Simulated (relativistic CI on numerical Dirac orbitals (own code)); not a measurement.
# Radial parameters of Mc LXXVIII

These numbers are calculated, not measured: Dirac-Coulomb-Breit CI, orbitals from a KLI potential per configuration, model QED, unscaled Slater integrals (own radial code, finite nucleus).

Slater integrals F^k, G^k are unscaled and averaged over j, outside the closed core [Ar] 3d10; ζ comes from projecting the Hamiltonian with its Breit term on Σ l·s of the shell.

- 4s²4p⁶4d²: F^2(4d,4d) = 440790, F^4(4d,4d) = 300160, ζ(4d) = 595750 cm⁻¹; <r>(4d) = 0.2237, <r^2>(4d) = 0.05748 (bohr units).
- 4s²4p⁶4d4f: ζ(4d) = 595310, F^2(4d,4f) = 447710, F^4(4d,4f) = 288890, G^1(4d,4f) = 415980, G^3(4d,4f) = 298890, G^5(4d,4f) = 223370, ζ(4f) = 136560 cm⁻¹; <r>(4d) = 0.2239, <r^2>(4d) = 0.05755, <r>(4f) = 0.2034, <r^2>(4f) = 0.04648 (bohr units).
- 4s²4p⁵4d³: ζ(4p) = 5.8103e+06, F^2(4d,4d) = 440790, F^4(4d,4d) = 300160, F^2(4p,4d) = 439100, G^1(4p,4d) = 531860, G^3(4p,4d) = 340920, ζ(4d) = 595050 cm⁻¹; <r>(4p) = 0.2205, <r^2>(4p) = 0.05572, <r>(4d) = 0.2237, <r^2>(4d) = 0.05748 (bohr units).

Question: Give the Racah parameters of the d shell in 4s²4p⁶4d².

Answer: B = F²/49 − 5F⁴/441 = 5593 cm⁻¹ and C = 35F⁴/441 = 23822 cm⁻¹.

Averages of the first 10 configurations, taken without configuration mixing, which lowers the lowest level and can move excited configurations by several eV; other configurations of the list can lie among them:

| Configuration | Parity | States | Average energy above the lowest level (eV) |
| --- | --- | --- | --- |
| 4s²4p⁶4d² | even | 45 | 229.3 |
| 4s²4p⁶4d4f | odd | 140 | 713.5 |
| 4s²4p⁵4d³ | odd | 720 | 1033.5 |
| 4s²4p⁵4d²4f | even | 3780 | 1513.3 |
| 4s4p⁶4d³ | even | 240 | 2002.9 |
| 4s4p⁶4d²4f | odd | 1260 | 2482.6 |
| 4s²4p⁶4f5s | odd | 28 | 2269.2 |
| 4s²4p⁶4d5s | even | 20 | 1786.3 |
| 4s²4p⁶4d5p | odd | 60 | 2225.3 |
| 4s²4p⁶4f² | even | 91 | 1203.1 |

Cost: the run behind this needed 1.4 s (wall time) on one thread of Arm Neoverse V1. The host was shared with other jobs, which can slow a run.
